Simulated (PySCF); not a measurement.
# Spin–spin coupling constants

Cartesian coordinates in Å; atom numbers follow the order of the lines, from 1:
```xyz
22

Si    0.4709    1.1207   -0.1071
H     0.3459    1.4032    1.3666
C     2.2804    0.7493   -0.4508
H     2.4358    0.5506   -1.5229
H     2.6389   -0.1253    0.1120
H     2.9049    1.6111   -0.1643
C    -0.0524    2.6476   -1.0685
H    -1.0882    2.9389   -0.8348
H     0.0185    2.4666   -2.1530
H     0.5994    3.5016   -0.8279
N    -0.5965   -0.1545   -0.6317
C    -0.8983   -1.4101    0.0349
C    -2.0265   -1.2659    1.0556
C     0.3495   -1.9985    0.6777
H    -1.3679    0.1678   -1.2069
H    -1.2325   -2.1300   -0.7369
H    -1.7273   -0.5765    1.8617
H    -2.2929   -2.2341    1.5092
H    -2.9319   -0.8552    0.5823
H     0.7405   -1.3336    1.4664
H     0.1235   -2.9658    1.1497
H     1.1423   -2.1531   -0.0685
```

Indirect spin–spin couplings were computed at B3LYP/pcJ-1 (spin–dipole term only in couplings to heteroatoms) (PySCF 2.14.0 with density-fitted response routines) on a PBE0-D3(BJ)/def2-SVP structure, for the isolated molecule, without vibrational or relativistic corrections. Couplings are averaged over pairs made equivalent by symmetry, fast rotation or ring inversion, so a value needn't be that of the named pair in this geometry, while other rotamers aren't included; one pair stands for each set, and the list holds a selection of those of at least 1.5 Hz over up to four bonds.

Isotopes: 29Si, 1H, 13C, 15N.

| pair | bonds | J (Hz) |
| --- | --- | --- |
| Si1, H2 | 1 | ? |
| Si1, C3 | 1 | -57.4 |
| Si1, N11 | 1 | 15.2 |
| C3, H4 | 1 | 128.6 |
| N11, C12 | 1 | -9.1 |
| N11, H15 | 1 | ? |
| C12, C13 | 1 | 37.9 |
| C12, H16 | 1 | 138.7 |
| C13, H17 | 1 | ? |
| Si1, H4 | 2 | 5.7 |
| Si1, H15 | 2 | -3.8 |
| H2, N11 | 2 | ? |
| C3, C7 | 2 | 4.2 |
| C3, N11 | 2 | -3.3 |
| H4, H5 | 2 | -14.8 |
| C13, C14 | 2 | ? |
| C13, H16 | 2 | -1.8 |
| Si1, H16 | 3 | -9.1 |
| H2, H4 | 3 | ? |
| C3, H8 | 3 | 2.3 |
| C3, H15 | 3 | ? |
| N11, H17 | 3 | ? |
| C13, H15 | 3 | 5.2 |
| C13, H20 | 3 | 5.3 |
| H15, H16 | 3 | 4.4 |
| H16, H17 | 3 | 7.3 |

**Question.** Estimate the withheld couplings, with signs.

**Answer.** 
- 1J(Si1,H2) = -200.0 Hz (bond length 1.506 Å)
- 1J(N11,H15) = -78.1 Hz (bond length 1.015 Å)
- 1J(C13,H17) = 131.8 Hz (bond length 1.102 Å)
- 2J(H2,N11) = -3.2 Hz (angle at Si1 112°)
- 2J(C13,C14) = 1.7 Hz (angle at C12 111°)
- 3J(H2,H4) = 3.0 Hz (mean over equivalent pairs that range from -0.7 to 8.9 Hz in this conformer)
- 3J(C3,H15) = 1.9 Hz (dihedral angle 129°)
- 3J(N11,H17) = -2.8 Hz (mean over equivalent pairs that range from -8.2 to -0.8 Hz in this conformer)

Run time: the B3LYP/pcJ-1 indirect spin-spin coupling run behind this (22 atoms in its input) took 73 s (wall time) on 2 threads of AMD EPYC 7R43, with a peak memory of 1.7 GiB. The host was shared with other jobs, which can slow a run.
